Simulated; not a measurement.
AlBGeH₆OSi, SMILES `[GeH3][SiH]1[BH][AlH][O]1`. Total charge 0; spin multiplicity 1.

```xyz
11

Ge    1.349   -1.478   -0.517
Si   -0.016    0.478   -0.663
B    -0.049    1.553    1.043
Al   -2.096    0.893    0.887
O    -1.646    0.093   -0.586
H     0.975   -2.517   -1.590
H     1.185   -2.147    0.861
H     2.833   -1.105   -0.688
H     0.310    1.213   -1.921
H     0.727    2.154    1.715
H    -3.572    0.865    1.458
```

(1) What are the harmonic wavenumbers in cm⁻¹ at PBE0-D4/def2-TZVP (finite differences of forces, unscaled)? (Best estimate.)

(2) Is this a minimum?

(3) Give the ideal-gas thermochemistry at 298.15 K and 1 bar (rigid rotor, harmonic oscillator; point group C1, symmetry number 1).

(4) Rotational constants (cm⁻¹)?

## Answers

(1) The calculation gave: 49, 89, 111, 179, 309, 395, 411, 424, 454, 510, 563, 604, 657, 697, 733, 751, 787, 828, 846, 879, 886, 1933, 2130, 2139, 2146, 2176, 2687.

(2) Yes, all 27 modes are real.

(3) Zero-point energy 145.8 kJ/mol; H(298) − E = 170.9 kJ/mol; entropy 387.5 J/(mol·K), of which translation 172.2, rotation 120.2, vibration 95.1; G(298) − E = 55.4 kJ/mol. Modes under 100 cm⁻¹ are hindered rotations or soft bends, so the harmonic entropy is rough.

(4) 0.1685, 0.03078, 0.02968.

Wall times of runs on this molecule (11 atoms): PBE0-D4/def2-TZVP relaxation, 88 s; PBE0-D4/def2-TZVP vibrational analysis, 4.3 min. They ran on 4 threads of AMD EPYC 7R43. The hosts were shared, and the program was a development build.
